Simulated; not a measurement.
Results of a calculation; reference values are marked as such.
All-electron atom: Sc3+ in [Ar].

Level of theory: non-relativistic Kohn-Sham, exchange-only LDA, spin-polarised, spherical densities, point nucleus (a radial shooting solver on a logarithmic mesh with Libxc functionals).

Energy parts (eV):
total: -20557.204
kinetic: 20557.204
electron-nucleus: -48214.065
Hartree: 8038.337
exchange: -938.678

Orbitals (lengths in bohr, moments of r in powers of bohr; r(90%) holds 90 % of the orbital's charge):
| orbital | occ. | eigenvalue (eV) | <1/r> | <r^4> | <r> | r(90%) |
|---|---|---|---|---|---|---|
| 1s | 2 | -4388.698 | 20.49 | 0.0001365 | 0.07376 | 0.131 |
| 2s | 2 | -499.3282 | 4.236 | 0.03587 | 0.3472 | 0.540 |
| 2p | 6 | -418.5035 | 4.176 | 0.02883 | 0.3092 | 0.509 |
| 3s | 2 | -83.7693 | 1.317 | 2.720 | 1.065 | 1.59 |
| 3p | 6 | -62.8581 | 1.206 | 3.845 | 1.135 | 1.74 |

The highest occupied level is 3p at -62.858 eV. Summed over all electrons, <r^2> = 12.66 bohr^2, which gives a Langevin (diamagnetic) susceptibility term of -10 x 10^-6 cm^3/mol. The electron density at the nucleus is 6150 e/bohr^3. The density falls to 0.001 e/bohr^3 at r = 2.74 bohr.

Cost: the calculation behind this took 0.1 s of wall time on one thread (processor not recorded).
